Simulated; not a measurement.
Reaction (redistribution): `C=[N][AlH][SiH3]` + `NC[SiH2]O` → `C=[N][AlH2]` + `NC([SiH3])[SiH2]O`

Isolated molecules relaxed with PBE0-D4/def2-TZVP; ΔE leaves out vibrations. CBS: MP2 limit from def2 TZ/QZ plus the TZ coupled-cluster correction, frozen cores. DFT in def2-TZVPP. One conformer a species, not always the lowest.

`C=[N][AlH][SiH3]`:

Cartesian coordinates in Å:
```
C -0.040 1.517 -2.022
N 0.252 0.534 -1.321
Al 0.632 -0.834 -0.299
Si -0.352 -0.808 1.940
H -0.924 1.533 -2.678
H 0.567 2.435 -2.034
H 1.570 -1.948 -0.920
H -1.217 -2.002 2.170
H 0.700 -0.831 2.998
H -1.189 0.404 2.166
```

`NC[SiH2]O`:

```xyz
11

N    -1.371   -0.153    0.439
C    -0.407    0.763   -0.183
Si    1.262   -0.106   -0.127
O     1.004   -1.643   -0.658
H    -2.324    0.145    0.277
H    -1.238   -0.183    1.443
H    -0.386    1.774    0.246
H    -0.675    0.874   -1.239
H     1.766   -0.096    1.278
H     2.273    0.540   -1.002
H     0.096   -1.913   -0.474
```

`C=[N][AlH2]`:

Cartesian coordinates in Å:
```
C 0.614 0.500 -1.270
N 0.104 0.084 -0.216
Al -0.613 -0.499 1.268
H 0.550 -0.057 -2.218
H 1.163 1.452 -1.326
H -2.103 -0.070 1.567
H 0.286 -1.410 2.194
```

`NC([SiH3])[SiH2]O`:

Z-matrix (Å, degrees):
```
C
Si 1 1.881
Si 1 1.873 2 113.8
N 1 1.474 2 109.4 3 -127.4
H 1 1.099 2 104.7 3 116.7
H 2 1.489 1 109.0 3 73.2
H 2 1.485 1 111.2 3 -167.0
H 2 1.489 1 110.0 3 -45.7
O 3 1.654 1 104.8 2 -173.8
H 3 1.491 1 112.3 2 65.5
H 3 1.493 1 110.4 2 -55.6
H 4 1.014 1 110.2 2 175.5
H 4 1.014 1 110.6 2 57.9
H 9 0.957 3 118.2 1 166.4
```

```json
{"level": "PBE", "ΔE (kcal/mol)": "8.4"}
{"level": "CCSD(T)/def2-TZVPP", "ΔE (kcal/mol)": "5.0"}
{"level": "MP2/def2-QZVPP", "ΔE (kcal/mol)": "2.8"}
{"level": "SCS-MP2/def2-QZVPP", "ΔE (kcal/mol)": "3.1"}
```

Question: What does CCSD(T)/CBS give? (Estimate.)

Answer: the program gave: +4.7 kcal/mol. The listed levels differ from it by 3.7, 0.3, -1.9, -1.6 kcal/mol.

Largest T1 diagnostic among the species: 0.015.

The D4 term adds −1.8 kcal/mol with B3LYP and −1.0 kcal/mol with PBE0; it sums over pairs of atoms, weighted by their polarisabilities, and B3LYP, whose exchange is more repulsive, gets the larger term.

B3LYP here is the variant with VWN-RPA as its local correlation; programs differ in this.

CCSD(T)/CBS has its own doubt, a few kJ/mol and more with outer-core shells, so smaller differences from it don't rank the levels.

Wall-clock times of runs on species here (7 to 14 atoms): PBE0-D4/def2-TZVPP single point (4 runs), 1.7 to 4.9 s each on 2 to 4 threads; MP2/def2-QZVPP single point (4 runs), 8.5 to 43 s each on 2 to 4 threads; PBE0-D4/def2-TZVP relaxation (4 runs), 14 s to 3.9 min each on 2 to 4 threads; PBE0-D4/def2-TZVP vibrational analysis (3 runs), 51 s to 2.5 min each on 2 threads; CCSD(T)/def2-TZVPP single point (4 runs), 14 s to 18 min each on 2 to 4 threads. They ran on various Arm Neoverse and Intel Xeon processors. The hosts were shared, so the times are rough. The program was a development build.
